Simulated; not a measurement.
Results of a calculation; reference values are marked as such.
Task: These are the eigenvalues of the occupied orbitals of an atom or ion with whole-number occupations (hartree). Level of theory: scalar-relativistic Kohn-Sham, BLYP, spin-unpolarised, spherical densities, point nucleus (a radial shooting solver on a logarithmic mesh with Libxc functionals).

1s: -5530.851
2s: -1077.951
2p: -855.1914
3s: -281.0331
3p: -220.7103
3d: -177.2158
4s: -75.99373
4p: -56.41904
4d: -39.84407
4f: -23.29614
5s: -17.96898
5p: -11.66106
5d: -5.93361
6s: -2.90819
6p: -1.49323
5f: -0.76318

Which element is it, and in what charge state? The configuration may be excited.

Result: Z = 102, nobelium, charge +2: No2+ in [Rn] 5f14. The list shows which subshells hold electrons but not how many an open one holds; the 1s level, -5530.9 hartree, gives Z - s = 105.2 by -(Z - s)^2/2, which with screening and relativity narrows Z to a few neighbours, and the depths of the outer levels then fix element, charge and occupations together.

Timing: the calculation behind this took 0.11 s on one thread (processor not recorded).
